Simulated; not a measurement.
The numbers below are computed, except where a source is named.
All-electron atom: Rf81+ in [Ar] 3d5. Code: a radial shooting solver on a logarithmic mesh with Libxc functionals. Model: Dirac Kohn-Sham, PBE, spin-unpolarised, spherical densities, finite nucleus; open shells fill j = l - 1/2 first; Fermi nuclear charge, rms radius 5.95 fm (estimated from 0.836 A^(1/3) + 0.57 fm).

Normalised radial functions P(r) = r R(r) (large component), r in bohr:

| r | 2p3/2 | 3s1/2 |
|---|---|---|
| 0.001572 | 0.0740 | 1.0491 |
| 0.002165 | 0.1298 | 1.1834 |
| 0.003006 | 0.2282 | 1.2837 |
| 0.00414 | 0.3894 | 1.3040 |
| 0.005701 | 0.6504 | 1.1905 |
| 0.007914 | 1.0667 | 0.8657 |
| 0.0109 | 1.6588 | 0.2932 |
| 0.01501 | 2.4395 | -0.5137 |
| 0.02083 | 3.3457 | -1.4045 |
| 0.02869 | 4.0951 | -1.9367 |
| 0.03951 | 4.3436 | -1.6035 |
| 0.05485 | 3.7661 | -0.0787 |
| 0.07554 | 2.5010 | 1.9921 |
| 0.104 | 1.1542 | 3.2364 |
| 0.1444 | 0.3115 | 2.6914 |
| 0.1989 | 0.0435 | 1.2241 |
| 0.2739 | 0.0024 | 0.2708 |
| 0.3802 | 0.0000 | 0.0216 |

2p3/2: eigenvalue -29417 eV, 0 radial nodes, <r> = 0.0483 bohr, 90 % of the charge inside 0.0785 bohr. 3s1/2: eigenvalue -14195.8 eV, 2 radial nodes at r = 0.0124, 0.0556 bohr, <r> = 0.117 bohr, 90 % of the charge inside 0.173 bohr.

The run behind this took 0.09 s of wall time on one thread (processor not recorded).
